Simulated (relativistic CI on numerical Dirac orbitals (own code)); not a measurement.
# Level scheme of Fl12+

Calculated at this level of theory: Dirac-Coulomb-Breit CI, orbitals from a KLI potential per configuration, model QED (radiative potential, 1s self-energy scaled to tabulated hydrogen-like ionisation energies up to Z = 110 and extrapolated), unscaled Slater integrals (own radial code, finite nucleus).

Configurations in the expansion (outside the closed core [Xe] 4f14 5d10 5f14 6s2): 6p⁶6d², 6p⁶6d7s, 6p⁶7s², 6p⁶6d6f, 6p⁵6d³, 6p⁶6d7p, 6p⁶7s7p, 6p⁶6f², 6p⁶6f7s, 6p⁶6d6g, 6p⁶5g², 6p⁶5g7s, 6p⁶7p², 6p⁶6d5g, 6p⁶6d7d. Double excitations out of closed p, d and f shells are left out; levels of such configurations are missing from the list, as are those of other unlisted configurations, and high levels can miss mixing partners.

The lowest level is 6p⁶6d² ³F2, with 76 % of that term; Hund's rules for 6p⁶6d² give ³F with J = 2, in agreement.

| No. | Configuration | Term | J | E (cm⁻¹) | % | Next component (%) | jj configuration (%) |
| --- | --- | --- | --- | --- | --- | --- | --- |
| 1 | 6p⁶6d² | ³F | 2 | 0 | 76 | 21 ¹D | 6d3/2^2 (99) |
| 2 | 6p⁶6d² | ³P | 0 | 24015 | 75 | 25 ¹S | 6d3/2^2 (97) |
| 3 | 6p⁶6d² | ³F | 3 | 47066 | 100 |  | 6d3/2 6d5/2 (100) |
| 4 | 6p⁶6d² | ³P | 2 | 58233 | 48 | 33 ¹D | 6d3/2 6d5/2 (98) |
| 5 | 6p⁶6d² | ¹G | 4 | 62388 | 61 | 39 ³F | 6d3/2 6d5/2 (96) |
| 6 | 6p⁶6d² | ³P | 1 | 62565 | 100 |  | 6d3/2 6d5/2 (100) |
| 7 | 6p⁶6d² | ³F | 4 | 104071 | 61 | 39 ¹G | 6d5/2^2 (96) |
| 8 | 6p⁶6d² | ³P | 2 | 110675 | 50 | 45 ¹D | 6d5/2^2 (99) |
| 9 | 6p⁶6d² | ¹S | 0 | 137359 | 74 | 25 ³P | 6d5/2^2 (97) |
| 10 | 6p⁶6d7s | ³D | 1 | 218786 | 100 |  | 6d3/2 7s (100) |
| 11 | 6p⁶6d7s | ³D | 2 | 223863 | 73 | 26 ¹D | 6d3/2 7s (98) |
| 12 | 6p⁶6d7s | ³D | 3 | 269798 | 100 |  | 6d5/2 7s (100) |
| 13 | 6p⁶6d7s | ¹D | 2 | 281089 | 72 | 27 ³D | 6d5/2 7s (97) |
| 14 | 6p⁶6d7p | ³F° | 2 | 349272 | 73 | 21 ¹D° | 6d3/2 7p1/2 (99) |
| 15 | 6p⁶6d7p | ³D° | 1 | 358237 | 53 | 29 ¹P° | 6d3/2 7p1/2 (97) |
| 16 | 6p⁶6d7p | ³P° | 2 | 405771 | 43 | 38 ³D° | 6d5/2 7p1/2 (98) |
| 17 | 6p⁶6d7p | ³F° | 3 | 406885 | 46 | 28 ¹F° | 6d5/2 7p1/2 (97) |
| 18 | 6p⁵6d³(2D) | ³D° | 2 | 441334 | 25 | 24 ⁵F° | 6p3/2^3 6d3/2^3 (91) |
| 19 | 6p⁵6d³(4F) | ⁵D° | 1 | 445685 | 36 | 21 ⁵F° | 6p3/2^3 6d3/2^3 (84) |
| 20 | 6p⁶7s² | ¹S | 0 | 447831 | 99 | 1 6p⁶7p² ¹S | closed (99) |
| 21 | 6p⁵6d³(4F) | ⁵D° | 0 | 451388 | 67 | 31 ³P° | 6p3/2^3 6d3/2^3 (87) |
| 22 | 6p⁵6d³(2D) | ³F° | 3 | 457744 | 23 | 18 ⁵G° | 6p3/2^3 6d3/2^3 (88) |
| 23 | 6p⁵6d³(4F) | ⁵F° | 3 | 477132 | 31 | 31 ⁵D° | 6p3/2^3 6d3/2^2 6d5/2 (88) |
| 24 | 6p⁵6d³(4P) | ⁵S° | 2 | 482849 | 34 | 19 ⁵P° | 6p3/2^3 6d3/2^2 6d5/2 (89) |
| 25 | 6p⁵6d³(4F) | ⁵F° | 4 | 484770 | 34 | 30 ⁵G° | 6p3/2^3 6d3/2^2 6d5/2 (90) |
| 26 | 6p⁵6d³(2G) | ³F° | 2 | 489686 | 43 | 31 ⁵D° | 6p3/2^3 6d3/2^2 6d5/2 (90) |
| 27 | 6p⁵6d³(4F) | ⁵D° | 1 | 493591 | 39 | 38 ³D° | 6p3/2^3 6d3/2^2 6d5/2 (93) |
| 28 | 6p⁵6d³(2H) | ³G° | 3 | 494973 | 43 | 23 ³F° | 6p3/2^3 6d3/2^2 6d5/2 (79) |
| 29 | 6p⁵6d³(4F) | ⁵G° | 5 | 495573 | 26 | 25 ³G° | 6p3/2^3 6d3/2^2 6d5/2 (87) |
| 30 | 6p⁵6d³(2G) | ³F° | 4 | 495968 | 28 | 17 ¹G° | 6p3/2^3 6d3/2^2 6d5/2 (88) |
| 31 | 6p⁶6d7p | ³D° | 2 | 498728 | 47 | 23 ¹D° | 6d3/2 7p3/2 (97) |
| 32 | 6p⁵6d³(4P) | ³P° | 0 | 499907 | 49 | 27 ¹S° | 6p3/2^3 6d3/2^2 6d5/2 (83) |
| 33 | 6p⁵6d³(2G) | ³H° | 6 | 501237 | 45 | 21 ⁵G° | 6p3/2^3 6d3/2^2 6d5/2 (94) |
| 34 | 6p⁶6d7p | ³F° | 3 | 503699 | 38 | 25 ¹F° | 6d3/2 7p3/2 (70) |
| 35 | 6p⁶6d7p | ³P° | 1 | 505200 | 51 | 37 ³D° | 6d3/2 7p3/2 (96) |
| 36 | 6p⁶6d6f | ³G° | 3 | 506821 | 24 | 22 6p⁵6d³ ³G° | 6p3/2^3 6d3/2^2 6d5/2 (37) |
| 37 | 6p⁵6d³(4F) | ³G° | 4 | 507629 | 30 | 16 ⁵D° | 6p3/2^3 6d3/2^2 6d5/2 (86) |
| 38 | 6p⁵6d³(2P) | ³S° | 1 | 509271 | 32 | 27 ³P° | 6p3/2^3 6d3/2^2 6d5/2 (89) |
| 39 | 6p⁶6d7p | ³P° | 0 | 509986 | 98 | 2 6p⁶7s7p ³P° | 6d3/2 7p3/2 (98) |
| 40 | 6p⁵6d³(4F) | ³G° | 3 | 510433 | 29 | 19 ⁵D° | 6p3/2^3 6d3/2^2 6d5/2 (89) |
| 41 | 6p⁵6d³(4P) | ³D° | 2 | 510565 | 31 | 25 ¹D° | 6p3/2^3 6d3/2^2 6d5/2 (92) |
| 42 | 6p⁶6d6f | ³F° | 2 | 512400 | 42 | 24 ¹D° | 6d3/2 6f5/2 (70) |
| 43 | 6p⁶6d6f | ³H° | 4 | 520458 | 67 | 13 ¹G° | 6d3/2 6f5/2 (82) |
| 44 | 6p⁵6d³(2G) | ³G° | 5 | 521637 | 35 | 25 ¹H° | 6p3/2^3 6d3/2^2 6d5/2 (91) |
| 45 | 6p⁵6d³(4P) | ⁵D° | 4 | 526218 | 33 | 24 ³G° | 6p3/2^3 6d3/2^2 6d5/2 (55) |
| 46 | 6p⁶6d6f | ³G° | 4 | 527170 | 29 | 18 6p⁵6d³ ³G° | 6d3/2 6f7/2 (50) |
| 47 | 6p⁵6d³(4P) | ⁵S° | 2 | 529338 | 20 | 20 ³D° | 6p3/2^3 6d3/2 6d5/2^2 (69) |
| 48 | 6p⁶6d6f | ³D° | 1 | 529819 | 33 | 17 6p⁵6d³ ³D° | 6d3/2 6f5/2 (57) |
| 49 | 6p⁶6d6f | ³F° | 3 | 531171 | 34 | 20 ³D° | 6d3/2 6f7/2 (58) |
| 50 | 6p⁵6d³(4F) | ⁵F° | 4 | 531416 | 24 | 24 ³G° | 6p3/2^3 6d3/2 6d5/2^2 (63) |
| 51 | 6p⁵6d³(2D) | ³P° | 2 | 533287 | 35 | 16 ³D° | 6p3/2^3 6d3/2^2 6d5/2 (88) |
| 52 | 6p⁶6d6f | ³H° | 5 | 533407 | 33 | 14 6p⁵6d³ ⁵F° | 6p3/2^3 6d3/2 6d5/2^2 (48) |
| 53 | 6p⁵6d³(2F) | ³G° | 5 | 539296 | 31 | 16 ⁵F° | 6p3/2^3 6d3/2 6d5/2^2 (64) |
| 54 | 6p⁵6d³(4F) | ³D° | 2 | 539802 | 34 | 21 ³F° | 6p3/2^3 6d3/2 6d5/2^2 (76) |
| 55 | 6p⁵6d³(2D) | ³D° | 3 | 543530 | 39 | 25 ⁵P° | 6p3/2^3 6d3/2^2 6d5/2 (57) |
| 56 | 6p⁵6d³(4F) | ⁵G° | 6 | 543902 | 53 | 27 ³I° | 6p3/2^3 6d3/2 6d5/2^2 (89) |
| 57 | 6p⁵6d³(2D) | ³D° | 3 | 549570 | 30 | 16 ¹F° | 6p3/2^3 6d3/2 6d5/2^2 (46) |
| 58 | 6p⁵6d³(2D) | ³P° | 1 | 550040 | 67 | 12 ⁵D° | 6p3/2^3 6d3/2 6d5/2^2 (90) |
| 59 | 6p⁵6d³(2D) | ³F° | 4 | 551309 | 42 | 19 ³G° | 6p3/2^3 6d3/2 6d5/2^2 (73) |
| 60 | 6p⁵6d³(4F) | ³G° | 5 | 553490 | 29 | 28 ³H° | 6p3/2^3 6d3/2 6d5/2^2 (84) |
| 61 | 6p⁶6d7p | ³F° | 4 | 553626 | 73 | 6 6p⁵6d³ ³F° | 6d5/2 7p3/2 (73) |
| 62 | 6p⁵6d³(2H) | ³I° | 7 | 554238 | 100 |  | 6p3/2^3 6d3/2 6d5/2^2 (100) |
| 63 | 6p⁶6d7p | ³D° | 3 | 554417 | 48 | 24 ¹F° | 6d5/2 7p3/2 (73) |
| 64 | 6p⁶6d7p | ³P° | 2 | 554580 | 46 | 39 ¹D° | 6d5/2 7p3/2 (96) |
| 65 | 6p⁶6d6f | ¹G° | 4 | 557579 | 19 | 18 6p⁵6d³ ³G° | 6d5/2 6f5/2 (45) |
| 66 | 6p⁶6d6f | ³F° | 3 | 558142 | 38 | 15 6p⁵6d³ ³F° | 6p3/2^3 6d3/2 6d5/2^2 (49) |
| 67 | 6p⁶7s7p | ³P° | 0 | 559864 | 65 | 16 6p⁵6d³ ³P° | 7s 7p1/2 (65) |
| 68 | 6p⁶6d6f | ³F° | 2 | 560215 | 16 | 16 6p⁵6d³ ³P° | 6p3/2^3 6d3/2 6d5/2^2 (56) |
| 69 | 6p⁶6d7p | ¹P° | 1 | 561944 | 45 | 31 ³P° | 6d5/2 7p3/2 (81) |
| 70 | 6p⁵6d³(2F) | ³F° | 3 | 562283 | 36 | 27 ³D° | 6p3/2^3 6d3/2 6d5/2^2 (83) |

Energies count from the lowest computed level; ° marks odd parity. Percentages are summed over parent terms; the parents shown are those of the largest component, closed shells are left out there. Filled j subshells are mostly left out of the jj labels.

The mean weight of the leading LS term, summed over parents, in these 70 levels is 49 %, and that of the leading jj configuration (from the same eigenvectors) 83 %, so jj coupling describes them better and the LS labels are nominal.

At this charge energies of transitions that change n are usually good to better than 1 %, and those within a shell (Δn = 0) to a few per cent. Terms inside the open d or f shell come out 10 to 20 % too wide with unscaled integrals. Levels and lines within the n = 5 or 6 shells can be off by up to 10 % or somewhat more, and those that change n by about 2 %, since core polarisation is missing.

LS names give the leading component of a level, which can be under half, so a name can repeat, a term be missing and a line seem to break the LS rules.

The calculation behind this took 2.2 s of wall time on one thread of Arm Neoverse V1. The host was shared with other jobs.
